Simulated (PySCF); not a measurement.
Isomers of C7H5FO, one GFN2-xTB conformer each. Single-point energies are computed at PBE0/pcSseg-1 (PySCF, gas phase, no added dispersion term), electronic only.

```json
{"SMILES": "O=Cc1cccc(F)c1", "GFN2-xTB relative energy (kJ/mol)": "2.0"}
{"SMILES": "O=Cc1ccc(F)cc1", "GFN2-xTB relative energy (kJ/mol)": "0.0"}
{"SMILES": "C#C/C=C(/C)C(F)=C=O", "GFN2-xTB relative energy (kJ/mol)": "276.1"}
```

Conformers: `[O:1]=[CH:2][c:3]1[cH:4][cH:5][cH:6][c:7]([F:8])[cH:9]1` with O1–C2–C3–C4 0°; `[O:1]=[CH:2][c:3]1[cH:4][cH:5][c:6]([F:7])[cH:8][cH:9]1` with O1–C2–C3–C4 0°; `[CH:1]#[C:2]/[CH:3]=[C:4](/[CH3:5])[C:6]([F:7])=[C:8]=[O:9]` with C3–C4–C6–F7 180°.

Problem. What does PBE0/pcSseg-1 give for the same structures?

Solution. 
```
             SMILES  PBE0/pcSseg-1 E (Eh)  PBE0/pcSseg-1 (kJ/mol)  GFN2-xTB (kJ/mol)  point group
     O=Cc1ccc(F)cc1            -444.27129                     0.0                0.0           Cs
     O=Cc1cccc(F)c1            -444.26965                     4.3                2.0           Cs
C#C/C=C(/C)C(F)=C=O            -444.13043                   369.8              276.1            –
```

Both levels put the same isomer lowest; measured from each level's own lowest isomer, the values differ by up to 93.7 kJ/mol (C#C/C=C(/C)C(F)=C=O: 276.1 against 369.8). As drawn, the lowest has an aromatic ring, which the highest lacks; the highest has a C≡C bond, cumulated double bonds and a C=C bond outside aromatic rings, which the lowest lacks. Neighbours about 10 kJ/mol apart or less (O=Cc1ccc(F)cc1 and O=Cc1cccc(F)c1) can change places with a better method, another conformer or zero-point energy.

Problem. Which frontier levels, dipoles and rotational constants go with these structures?

Solution. 
| SMILES | HOMO (eV, PBE0/pcSseg-1) | LUMO (eV) | dipole (D) | A, B, C (MHz) |
| --- | --- | --- | --- | --- |
| O=Cc1ccc(F)cc1 | -7.69 | -1.95 | 2.26 | 5149, 983.1, 825.5 |
| O=Cc1cccc(F)c1 | -7.72 | -2.14 | 1.99 | 3712, 1119, 859.9 |
| C#C/C=C(/C)C(F)=C=O | -6.20 | -2.27 | 1.35 | 2208, 1561, 919.6 |

Problem. As an exercise, what shares would exp(−E/RT) give at 1000 K from these electronic energies alone (no entropy, no degeneracies)?

Solution. RT = 8.314 kJ/mol: O=Cc1ccc(F)cc1 62.6 %, O=Cc1cccc(F)c1 37.4 %, C#C/C=C(/C)C(F)=C=O under 0.1 %.

Timing: 3 timed runs behind this (PBE0/pcSseg-1 NMR shielding; inputs of 14 atoms) took 22 to 26 s of wall time each, on one thread of Arm Neoverse V1 (where recorded). Some hosts were shared, so the times are rough.
